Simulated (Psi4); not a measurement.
Input for Psi4:
```
memory 2 GB

molecule mol {
1 2
C     0.015132    0.017626   -1.079010
Cl    0.005225   -0.038959    0.662477
H     0.000678    1.095317   -1.468687
H     0.911141   -0.399278   -1.480853
H    -0.884306   -0.474123   -1.487219
}

set {
  basis sto-3g
  reference uks
}

optimize('b3lyp')
print_variables()
```

What does this run give for the <S^2>, number of basis functions, nuclear repulsion energy, total energy at the end of the optimisation?


| Property | Value |
|---|---|
| <S^2> | 0.751 |
| number of basis functions | 17 |
| nuclear repulsion energy | 48.7422 Eh |
| total energy at the end of the optimisation | -494.2347 Eh |

These values belong to the state on which the SCF converged, which isn't shown to be the lowest.

Roughly what does it cost on one core?

around 27 core-seconds (rough).
